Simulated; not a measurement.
Valence configurations of Cn I (all share [Rn]). Method: scalar-relativistic Kohn-Sham, PBEsol, spin-unpolarised, spherical densities, finite nucleus; Fermi nuclear charge, rms radius 6.07 fm (estimated from 0.836 A^(1/3) + 0.57 fm); computed with a radial shooting solver on a logarithmic mesh with Libxc functionals. Energies are relative to 5f14 6d10 7s2; eigenvalues in eV.

valence	E (eV)	e(5f)	e(6d)	e(7p)	e(7s)
5f14 6d10 7s2	0.000	-72.523	-8.125	-	-9.318
5f13.5 6d10 7s2 7p0.5	37.114	-78.138	-10.507	-1.530	-10.832
5f14 6d10 7s1 7p1	8.946	-75.256	-10.650	-2.027	-11.389
5f13 6d10 7s2 7p1	76.695	-83.711	-12.800	-2.143	-12.205
5f14 6d10 7s1.5 7p0.5	4.365	-73.975	-9.479	-1.479	-10.443
5f14 6d9 7s2 7p1	8.478	-77.141	-11.767	-2.153	-11.972
5f14 6d8 7s2 7p2	19.188	-81.492	-15.019	-3.221	-14.186
5f12 6d10 7s2 7p2	163.36	-94.908	-17.329	-3.242	-14.757
5f13 6d9.5 7s2 7p1.5	82.312	-85.965	-14.519	-2.709	-13.379
5f12 6d9.5 7s2 7p2.5	170.70	-97.155	-18.995	-3.743	-15.833

A standard periodic table (an extrapolation for this element) lists [Rn] 5f14 6d10 7s2 as the ground configuration; this level of theory agrees among the configurations tried. The energies are those of spherical spin-averaged densities, not of single terms.

Time and hardware: 10 timed runs behind this needed 0.25 to 0.27 s of wall time each (median 0.26 s), on one thread (processor not recorded).
